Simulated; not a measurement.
Ideal-gas functions of AlH$_{3}$O$_{2}$Se, SMILES `[OH][Al]([OH])[SeH]` at 400 K and 1 bar, from a frequency run at PBE0-D4/def2-TZVP.

Molar mass 140.96 g/mol, point group Cs (symmetry number 1), electronic degeneracy 1, moments of inertia 78.774, 282.295, 361.069 u Å². Harmonic wavenumbers (cm⁻¹, unscaled): 133, 147, 202, 243, 270, 311, 368, 550, 607, 638, 802, 958, 2445, 3978, 3981.

Use S(trans) = R[1.5 ln M + 2.5 ln T − 1.1517]; rotational temperatures θ = 24.2544 K / I; S(rot) = R[ln(√π/σ · √(T³/θAθBθC)) + 1.5]; for each mode x = 1.438777 ν̃/T, S = R[x/(eˣ − 1) − ln(1 − e⁻ˣ)] and H = RT x/(eˣ − 1); 1 cm⁻¹ = 0.0119627 kJ/mol; R = 8.31446 J/(mol·K).

Task: By hand: the entropy, in J/(mol·K).

Result: Translation 176.7. Rotation: θ = 0.3079, 0.0859, 0.0672 K, giving 118.3. Vibration, mode by mode: 14.52, 13.71, 11.15, 9.69, 8.88, 7.80, 6.56, 3.88, 3.30, 3.02, 1.90, 1.21, 0.01, 0.00, 0.00, in all 85.6. Electronic 0.0. Sum 380.6 J/(mol·K).

Task: By hand: H − E and G − E in kJ/mol, counted from the electronic energy.

Result: Zero-point energy ½ × 15633 × 0.0119627 = 93.5; thermal vibration 18.6; translation, rotation and pV give 4 RT = 13.3. H − E = 125.4 kJ/mol, and G − E = 125.4 − 400 × 380.6/1000 = -26.8 kJ/mol.

Vibration gives 22 % of the entropy, 28.2 J/(mol·K) of it from the modes under 150 cm⁻¹: soft modes count most, and the harmonic formula is weakest for them. The sum counts one conformer and one mirror image; others add a mixing term.

Wall-clock times of runs on this molecule (7 atoms): PBE0-D4/def2-TZVP relaxation, 18 s; PBE0-D4/def2-TZVP vibrational analysis, 45 s. They ran on 2 threads of AMD EPYC 9R45. The hosts were shared, so the times are rough. The program was a development build.
